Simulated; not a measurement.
Results of a calculation; reference values are marked as such.
Problem. The polonium ion Po72+, configuration [Ne] 3s2. Code: a radial shooting solver on a logarithmic mesh with Libxc functionals. Model: scalar-relativistic Kohn-Sham, SCAN, spin-polarised, spherical densities, finite nucleus; meta-GGA in the generalised Kohn-Sham scheme; Fermi nuclear charge, rms radius 5.5628 fm. Some entries of the table are withheld. Estimate them.

| orbital | occ. | eigenvalue (hartree) | <r> (bohr) | r(max) (bohr) |
|---|---|---|---|---|
| 1s | 2 | -3676.910 | 0.01553 | 0.009476 |
| 2s | 2 | -854.8108 | (1) | 0.05487 |
| 2p | 6 | (2) | (3) | (4) |
| 3s | 2 | -349.9374 | 0.1556 | (5) |

Solution. 
(1) 2s <r> (bohr): 0.06452
(2) 2p eigenvalue (hartree): -765.1989
(3) 2p <r> (bohr): 0.05867
(4) 2p r(max) (bohr): 0.04579
(5) 3s r(max) (bohr): 0.1479

Run time: the calculation behind this needed 0.1 s of wall time on one thread (processor not recorded).
